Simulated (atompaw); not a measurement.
selenium (Se): PAW (atompaw) pseudisation with PBE, scalar-relativistic reference atom.

| Item | Value |
| --- | --- |
| Element | Se (Z = 34) |
| Generator | atompaw 4.2.0.5 |
| Type | PAW |
| Functional | PBE |
| Relativity | scalar-relativistic |
| Frozen core | [Ar] |
| Valence charge | 16 |
| Reference configuration | 3d10 4s2 4p4 |
| Partial waves | 4s (bound): rc 1.40 bohr; 4s channel at -0.1 Ry: rc 2.05 bohr; 4p (bound): rc 2.05 bohr; 4p channel at 0.5 Ry: rc 2.05 bohr; 3d (bound): rc 0.95 bohr; 3d channel at -1.5 Ry: rc 0.95 bohr |
| Local potential | bessel scheme, radius 1.75 bohr |
| Core correction | smooth core density matched at 1.45 bohr |
| Augmentation charge | besselshape compensation charge, radius 1.50 bohr; PAW radius 2.05 bohr; waves and projectors: custom rrkj vanderbiltortho |

**Question.** Does the generator finish with these settings?

**Answer.** No. atompaw 4.2.0.5 stopped with "atompaw: The overlap operator has at least one negative eigenvalue!": the overlap operator built from these waves and projectors is not positive definite.

Cost: the atompaw run behind this lasted 4.3 s of wall time on one thread (processor not recorded).
